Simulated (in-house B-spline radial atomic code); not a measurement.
## Md VI (Md5+): [Rn] (5f5/2)4 (5f7/2)6 (an excited or competing configuration)

Computed with an all-electron radial atomic-structure program (B-spline basis): Dirac-Hartree-Fock, average of the jj configuration, Fermi nucleus of rms radius 5.89206 fm.

Effective charges: Z_r = [3n² - l(l+1)]/(2<r>) from the radius, Z_e = n√(-2ε) from the energy, and Slater's rules. Values are occupation-weighted means over j. An effective charge above Z reflects the relativistic contraction of the inner shells.

```json
{"shell": "1s", "electrons": "2", "ε (eV)": "-146740", "<r> (bohr)": "0.01181", "Z_r": "127.00", "Z_e": "103.85", "Slater": "100.70"}
{"shell": "2s", "electrons": "2", "ε (eV)": "-28695", "<r> (bohr)": "0.04864", "Z_r": "123.35", "Z_e": "91.85", "Slater": "96.85"}
{"shell": "2p", "electrons": "6", "ε (eV)": "-23635", "<r> (bohr)": "0.0465", "Z_r": "107.53", "Z_e": "83.36", "Slater": "96.85"}
{"shell": "3s", "electrons": "2", "ε (eV)": "-7598.3", "<r> (bohr)": "0.1273", "Z_r": "106.09", "Z_e": "70.90", "Slater": "89.75"}
{"shell": "3p", "electrons": "6", "ε (eV)": "-6184.2", "<r> (bohr)": "0.1326", "Z_r": "94.30", "Z_e": "63.96", "Slater": "89.75"}
{"shell": "3d", "electrons": "10", "ε (eV)": "-4857.1", "<r> (bohr)": "0.1232", "Z_r": "85.21", "Z_e": "56.68", "Slater": "79.85"}
{"shell": "4s", "electrons": "2", "ε (eV)": "-2137", "<r> (bohr)": "0.2744", "Z_r": "87.47", "Z_e": "50.13", "Slater": "73.25"}
{"shell": "4p", "electrons": "6", "ε (eV)": "-1663.3", "<r> (bohr)": "0.2966", "Z_r": "77.55", "Z_e": "44.23", "Slater": "73.25"}
{"shell": "4d", "electrons": "10", "ε (eV)": "-1165.5", "<r> (bohr)": "0.3094", "Z_r": "67.87", "Z_e": "37.02", "Slater": "61.85"}
{"shell": "4f", "electrons": "14", "ε (eV)": "-704.11", "<r> (bohr)": "0.2995", "Z_r": "60.11", "Z_e": "28.78", "Slater": "50.45"}
{"shell": "5s", "electrons": "2", "ε (eV)": "-563.76", "<r> (bohr)": "0.5597", "Z_r": "67.00", "Z_e": "32.19", "Slater": "43.35"}
{"shell": "5p", "electrons": "6", "ε (eV)": "-406.79", "<r> (bohr)": "0.6278", "Z_r": "58.14", "Z_e": "27.34", "Slater": "43.35"}
{"shell": "5d", "electrons": "10", "ε (eV)": "-232.27", "<r> (bohr)": "0.7283", "Z_r": "47.37", "Z_e": "20.66", "Slater": "29.85"}
{"shell": "6s", "electrons": "2", "ε (eV)": "-137.6", "<r> (bohr)": "1.201", "Z_r": "44.96", "Z_e": "19.08", "Slater": "14.75"}
{"shell": "6p", "electrons": "6", "ε (eV)": "-93.403", "<r> (bohr)": "1.433", "Z_r": "36.99", "Z_e": "15.72", "Slater": "14.75"}
{"shell": "5f", "electrons": "10", "ε (eV)": "-80.163", "<r> (bohr)": "0.9634", "Z_r": "32.70", "Z_e": "12.14", "Slater": "19.85"}
```

The least bound orbital is 5f7/2 at -79.21 eV, while the most diffuse is 6p3/2 (<r> = 1.501 bohr against 0.9722 bohr): energy order and size order differ.

For the 1s electron the small component carries 15.9 % of the norm, the zero-frequency Breit interaction raises the level by 713.1 eV, self-energy by 518.4 eV, and vacuum polarisation lowers it by 149.9 eV.

The calculation behind this needed 1.1 s on one thread (processor not recorded).
